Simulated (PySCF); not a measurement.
Ligand exchange on a metal centre used in film growth or etching (Zn F-N(CH3)2). Isolated molecules, 0 K electronic values unless said otherwise. One relaxed conformer stands for each flexible species; it need not be the lowest.

All values below come from TPSSh-D3(BJ)/def2-TZVP // TPSS-D3(BJ)/def2-SVP run with PySCF. All candidates: neutral, multiplicity 1. 

The LUMO comes out as -1.32 eV, the HOMO–LUMO gap is 4.19 eV and the HOMO comes out as -5.51 eV.

### Question
Which member has these values?
A) [Zn(F)(N(CH3)2)]
B) [Zn(N(CH3)2)2]
C) [Zn(F)2]

### Answer
A, [Zn(F)(N(CH3)2)]. The others give [Zn(F)2]: -2.38 eV, 7.05 eV, -9.43 eV; [Zn(N(CH3)2)2]: -0.56 eV, 4.47 eV, -5.03 eV
